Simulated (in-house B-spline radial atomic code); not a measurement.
**BHandHLYP excitations of the lawrencium ion Lr³⁺**

Method: BHandHLYP. Computed with an all-electron radial atomic-structure program (B-spline basis): linear response of the closed shell [Rn] 5f14 with the functional's adiabatic kernel; scalar-relativistic (spin-free one-electron X2C), finite nucleus, no spin-orbit coupling, no double excitations, S, P, D and F terms only; shells from n = 4 respond. Only terms of natural parity with L up to 3 were computed.

Spin-orbit coupling is strong here, so these LS terms don't match observed levels.

Command:
```bash
python run_td.py task.json out
```
Settings (radii: box in bohr, nucleus in fm):
```
Z                        103
electrons                100
configuration            [Rn] 5f14
hamiltonian              x2c
method                   bhandhlyp
box_radius               23.08
rms_radius               5.94651
intervals                71
```

Run time, properties included: 5.7 s on 1 thread of Intel(R) Xeon(R) 6975P-C (Granite Rapids), with other jobs on the host.

The lowest states, in the order of their Tamm-Dancoff energies; the method's threshold (minus the highest occupied level) is 42.27 eV. Labels give the largest channel, * marks a mixed state, and oscillator strengths are full-response dipole values. Semilocal kernels can invert the small singlet-triplet splittings of Rydberg terms. Energies in eV:

```tsv
state	full response	Tamm-Dancoff	oscillator strength
5f → 7s 3F	13.261	13.274	-
5f → 6d 3P	13.332	13.436	-
5f → 7s 1F	13.473	13.479	-
5f → 6d 3F	14.256	14.303	-
5f → 6d 1F	14.882	14.891	-
5f → 6d 1P	15.771	16.128	0.331
5f → 7p 3D	21.211	21.219	-
5f → 7p 1D	21.521	21.538	-
5f → 8s 3F	28.469	28.473	-
5f → 8s 1F	28.523	28.525	-
5f → 7d 3P	?	?	-
5f → 7d 3F	29.457	29.468	-
5f → 7d 1F	29.592	29.593	-
5f → 7d 1P	29.611	29.637	0.0187
5f → 6f 3S	30.33	30.34	-
5f → 6f 3D	?	?	-
5f → 6f 1D	30.63	30.64	-
```

Problem. Where does 5f → 7d 3P lie?

Solution. At 29.252 eV in full response, 29.275 eV in Tamm-Dancoff.

Problem. Where does 5f → 6f 3D lie?

Solution. At 30.49 eV in full response, 30.49 eV in Tamm-Dancoff.

Problem. How large is the singlet-triplet splitting of 5f → 7s (F terms) in Tamm-Dancoff?

Solution. 0.205 eV, from the unrounded values.

Problem. What polarisabilities and dispersion coefficient does the method give?

Solution. Dipole 5.798 bohr³, quadrupole 10.82 bohr⁵, C6 39.48 hartree·bohr⁶ for two such species.
